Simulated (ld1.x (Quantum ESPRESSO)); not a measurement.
# thulium (Tm): PAW pseudisation with LDA (PZ), scalar-relativistic reference atom.

- Element: Tm
- Generator: ld1.x (Quantum ESPRESSO) 7.5
- Type: PAW
- Functional: LDA (PZ)
- Relativity: scalar-relativistic
- Frozen core: [Kr] 4d10
- Valence charge: 23
- Reference configuration: 4f13 5s2 5p6 5d0 6s2 6p0
- Partial waves: 5s (bound): rcut 1.70, rcutus 2.40 bohr; 6s (bound): rcut 1.70, rcutus 2.40 bohr; 5p (bound): rcut 2.05, rcutus 2.15 bohr; 6p (bound, empty): rcut 2.05, rcutus 2.15 bohr; 5d (bound, empty): rcut 3.00, rcutus 3.50 bohr; 5d channel at 0.45 Ry: rcut 3.00, rcutus 3.50 bohr; 4f (bound): rcut 0.75, rcutus 0.90 bohr; 4f channel at 1 Ry: rcut 0.75, rcutus 0.90 bohr
- Local potential: all-electron potential smoothed inside 3.40 bohr (lloc = -1)
- Core correction: Bessel-smoothed model core inside 0.45 bohr
- Augmentation charge: PSQ, inside the norm-conserving radii

All-electron outer shells of the reference configuration (LDA (PZ), scalar-relativistic, ld1.x):

| shell | level (eV) | outermost node (bohr) | outermost maximum (bohr) |
| --- | --- | --- | --- |
| 4p | -325.67 | 0.26 | 0.49 |
| 4d | -171.45 | 0.24 | 0.50 |
| 5s | -53.54 | 0.59 | 1.10 |
| 5p | -27.05 | 0.64 | 1.26 |
| 6s | -4.04 | 1.49 | 3.25 |
| 4f | -3.31 | – | 0.49 |
| 6p | -1.17 | 1.84 | 4.67 |
| 5d | -0.95 | 0.72 | 2.12 |

Problem. Does the generator finish with these settings?

Solution. Yes, a potential is produced and its reference levels are reproduced.

Problem. Estimate the cutoffs (Ry, on a coarse ladder) from which the occupation-weighted sum of valence levels, in a spherical-Bessel basis at the reference potential, stays within 10 and 1 mRy of its value at 400 Ry.

Solution. 260 Ry and over 300 Ry.

Problem. Does the potential have ghost states?

Solution. No extra level below or beside the all-electron valence levels (s, p, d, f tested).

Problem. Is the overlap operator S = 1 + Σ q|β⟩⟨β| positive definite (Bessel basis up to 400 Ry)?

Solution. Yes: its lowest eigenvalue is 0.11 (s channel).

Problem. Which valence shell sets the plane-wave cutoff?

Solution. 4f: its level needs 260 Ry to come within 1 mRy, against 18 Ry for 6s.

Test run stopped at test 1 of 9 (negative rho).

Time and hardware: the run behind this needed 1.9 s of wall time on one thread (processor not recorded).
